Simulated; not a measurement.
Basis-set series for `CC(C)(C)[O][Ge][Cl]`. Total charge 0; spin multiplicity 1. The geometry is a stationary point of PBE0-D4/def2-TZVP. It is one conformer, not always the lowest.

Z-matrix (Å, degrees):
```
C
C 1 1.521
H 1 1.091 2 111.0
H 1 1.092 2 110.2 3 -120.7
H 1 1.092 2 110.2 3 120.0
C 2 1.521 1 111.3 3 -57.1
C 2 1.520 1 110.6 3 179.6
O 2 1.435 1 109.4 3 63.8
H 6 1.092 2 110.2 1 177.7
H 6 1.091 2 111.0 1 57.0
H 6 1.092 2 110.2 1 -63.0
H 7 1.092 2 110.3 1 -58.3
H 7 1.092 2 110.3 1 -178.1
H 7 1.092 2 110.6 1 61.8
Ge 8 1.754 2 141.3 1 -61.1
Cl 15 2.229 8 104.6 2 -0.0
```

```json
{"functional": "PBE0-D4", "basis": "def2-TZVPP", "functions": "371", "energy (Eh)": "-2769.78006", "HOMO (eV)": "-7.74", "LUMO (eV)": "-2.14"}
{"functional": "PBE0-D4", "basis": "def2-QZVPP", "functions": "714", "energy (Eh)": "-2769.85161", "HOMO (eV)": "-7.78", "LUMO (eV)": "-2.19"}
{"functional": "ωB97M-V", "basis": "def2-TZVPP", "functions": "371", "energy (Eh)": "-2770.21412", "HOMO (eV)": "-9.88", "LUMO (eV)": "-0.20"}
{"functional": "ωB97M-V", "basis": "def2-QZVPP", "functions": "714", "energy (Eh)": "-2770.28337", "HOMO (eV)": "-9.93", "LUMO (eV)": "-0.32"}
```

Question: Give the rows for def2-SVP. (Best estimate.)

Answer: the program gave:
| functional | basis | functions | energy (Eh) | HOMO (eV) | LUMO (eV) |
| --- | --- | --- | --- | --- | --- |
| PBE0-D4 | def2-SVP | 165 | -2769.10043 | -7.65 | -2.05 |
| ωB97M-V | def2-SVP | 165 | -2769.52387 | -9.75 | -0.07 |

Scalar relativity is left out up to krypton.

Wall times of runs on this molecule (16 atoms): PBE0-D4/def2-SVP single point, 2.5 s on 4 threads; wB97M-V/def2-SVP single point, 8 s on 4 threads; wB97M-V/def2-TZVPP single point, 9 s on one NVIDIA H100 GPU, with 4 threads; PBE0-D4/def2-TZVP vibrational analysis, 2.3 min on one NVIDIA H100 GPU, with 4 threads. The processor was AMD EPYC 7R13. The hosts and some GPUs were shared, so the times are rough. The program was a development build.
